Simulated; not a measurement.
Input (B3LYP-D3(BJ)/def2-TZVP):

Input:
```yaml
crystal:
  periodic: [false, false, false]
  atoms:
    - {symbol: B, position_ang: [0.03781838, -0.08419059, 0.08323660]}
    - {symbol: H, position_ang: [-1.05469836, 0.02605582, -0.40736740]}
    - {symbol: H, position_ang: [0.45317586, -0.64964700, 1.01460232]}
    - {symbol: H, position_ang: [0.53375029, 0.62532840, -0.75131472]}
basis:
  gaussian:
    orbitals: def2-TZVP
hamiltonian:
  xc: b3lyp
  dispersion: d3bj
total_charge: 1
magnetization: {spin_polarized: true, initial_magnetization: 1}
relax: {f_tol: 0.002, max_steps: 150}
```

Output:

```
Functional definition: B3LYP
integrals: 0.00 GiB planned
301 factors; their error is unknown
mean field: 0.09 GiB planned
mean field evaluation 1: about -711.0453 eV, gradient 1.3e1 eV
mean field evaluation 2: about -711.8930 eV, gradient 6.0e0 eV
mean field evaluation 4: about -712.1128 eV, gradient 9.3e-2 eV
mean field evaluation 8: about -712.1043 eV, gradient 2.5e-3 eV
mean field -712.10434697 eV, -26.1693520695 hartree, gradient 6.7e-5 eV, S^2 0.754499; 0 other end points of the search recorded, 0 dependent functions left out
the calculation of the forces begins
reference -712.10451632 eV, -26.1693582931 hartree; 4, 3 occupied and 45, 46 virtual orbitals, 301 factors
relax step   1: F+E_penalty+E_count = -712.14256676 eV  Δ(F+E_penalty+E_count) = +0.000e0 eV  max|allowed force component| = 2.812e0 eV/Å  Δτ_max = 0.0000 Å  (25 SCF iters, accepted)
these checks for a lower state are left out or cut short: starts, cluster_reference, orbital_swaps, neighbouring_geometries, increment
integrals: 0.00 GiB planned
301 factors; their error is unknown
mean field: 0.09 GiB planned
mean field evaluation 16: about -712.4013 eV, gradient 5.9e-5 eV
mean field -712.40131309 eV, -26.1802653730 hartree, gradient 1.6e-5 eV, S^2 0.753883; 0 other end points of the search recorded, 0 dependent functions left out
the calculation of the forces begins
reference -712.40148513 eV, -26.1802716955 hartree; 4, 3 occupied and 45, 46 virtual orbitals, 301 factors
relax step   2: F+E_penalty+E_count = -712.43969672 eV  Δ(F+E_penalty+E_count) = -2.971e-1 eV  max|allowed force component| = 5.931e-1 eV/Å  Δτ_max = 0.1023 Å  (27 SCF iters, accepted)
these checks for a lower state are left out or cut short: starts, cluster_reference, orbital_swaps, neighbouring_geometries, increment
integrals: 0.00 GiB planned
301 factors; their error is unknown
mean field: 0.09 GiB planned
mean field -712.42008254 eV, -26.1809551375 hartree, gradient 1.8e-5 eV, S^2 0.753185; 0 other end points of the search recorded, 0 dependent functions left out
the calculation of the forces begins
reference -712.42025633 eV, -26.1809615242 hartree; 4, 3 occupied and 45, 46 virtual orbitals, 301 factors
relax step   3: F+E_penalty+E_count = -712.45864109 eV  Δ(F+E_penalty+E_count) = -1.894e-2 eV  max|allowed force component| = 3.797e-1 eV/Å  Δτ_max = 0.1025 Å  (28 SCF iters, accepted)
these checks for a lower state are left out or cut short: starts, cluster_reference, orbital_swaps, neighbouring_geometries, increment
integrals: 0.00 GiB planned
301 factors; their error is unknown
mean field: 0.09 GiB planned
mean field evaluation 32: about -712.4297 eV, gradient 1.9e-5 eV
mean field -712.42973016 eV, -26.1813096811 hartree, gradient 1.9e-5 eV, S^2 0.753408; 0 other end points of the search recorded, 0 dependent functions left out
the calculation of the forces begins
reference -712.42990339 eV, -26.1813160473 hartree; 4, 3 occupied and 45, 46 virtual orbitals, 301 factors
relax step   4: F+E_penalty+E_count = -712.46822145 eV  Δ(F+E_penalty+E_count) = -9.580e-3 eV  max|allowed force component| = 1.205e-1 eV/Å  Δτ_max = 0.0417 Å  (28 SCF iters, accepted)
these checks for a lower state are left out or cut short: starts, cluster_reference, orbital_swaps, neighbouring_geometries, increment
integrals: 0.00 GiB planned
301 factors; their error is unknown
mean field: 0.09 GiB planned
mean field -712.42903629 eV, -26.1812841817 hartree, gradient 1.9e-5 eV, S^2 0.753287; 0 other end points of the search recorded, 0 dependent functions left out
the calculation of the forces begins
reference -712.42920890 eV, -26.1812905250 hartree; 4, 3 occupied and 45, 46 virtual orbitals, 301 factors
relax step   5: F+E_penalty+E_count = -712.46741025 eV  Δ(F+E_penalty+E_count) = +8.112e-4 eV  max|allowed force component| = 2.352e-1 eV/Å  Δτ_max = 0.0158 Å  (27 SCF iters, rejected (line search))
these checks for a lower state are left out or cut short: starts, cluster_reference, orbital_swaps, neighbouring_geometries, increment
integrals: 0.00 GiB planned
301 factors; their error is unknown
mean field: 0.09 GiB planned
mean field -712.43112291 eV, -26.1813608639 hartree, gradient 1.9e-5 eV, S^2 0.753396; 0 other end points of the search recorded, 0 dependent functions left out
the calculation of the forces begins
reference -712.43129605 eV, -26.1813672267 hartree; 4, 3 occupied and 45, 46 virtual orbitals, 301 factors
relax step   6: F+E_penalty+E_count = -712.46958600 eV  Δ(F+E_penalty+E_count) = -1.365e-3 eV  max|allowed force component| = 6.424e-2 eV/Å  Δτ_max = 0.0077 Å  (28 SCF iters, accepted)
these checks for a lower state are left out or cut short: starts, cluster_reference, orbital_swaps, neighbouring_geometries, increment
integrals: 0.00 GiB planned
301 factors; their error is unknown
mean field: 0.09 GiB planned
mean field -712.43168357 eV, -26.1813814677 hartree, gradient 1.9e-5 eV, S^2 0.753382; 0 other end points of the search recorded, 0 dependent functions left out
the calculation of the forces begins
reference -712.43185667 eV, -26.1813878291 hartree; 4, 3 occupied and 45, 46 virtual orbitals, 301 factors
relax step   7: F+E_penalty+E_count = -712.47013473 eV  Δ(F+E_penalty+E_count) = -5.487e-4 eV  max|allowed force component| = 1.333e-3 eV/Å  Δτ_max = 0.0094 Å  (28 SCF iters, accepted)
integrals: 0.00 GiB planned
301 factors; their error is unknown
mean field: 0.09 GiB planned
mean field evaluation 64: about -712.4317 eV, gradient 6.5e-4 eV
mean field -712.43168357 eV, -26.1813814677 hartree, gradient 2.4e-5 eV, S^2 0.753382; 1 other end points of the search recorded, 0 dependent functions left out
the calculation of the forces begins
reference -712.43185667 eV, -26.1813878291 hartree; 4, 3 occupied and 45, 46 virtual orbitals, 301 factors
Total energy: -712.47030784 eV, -26.1828008833 hartree
Atom 0 at     0.074121    -0.132135     0.167104 Å, force     0.000527    -0.001333     0.000393 eV/Å
Atom 1 at    -0.971184     0.122186    -0.517496 Å, force    -0.000886    -0.000017     0.000181 eV/Å
Atom 2 at     0.491452    -0.702981     1.098914 Å, force    -0.000347     0.000750    -0.000388 eV/Å
Atom 3 at     0.375656     0.630476    -0.809365 Å, force     0.000706     0.000599    -0.000186 eV/Å
Dipole moment:    -0.083592     0.114333    -0.186620 e Å
```
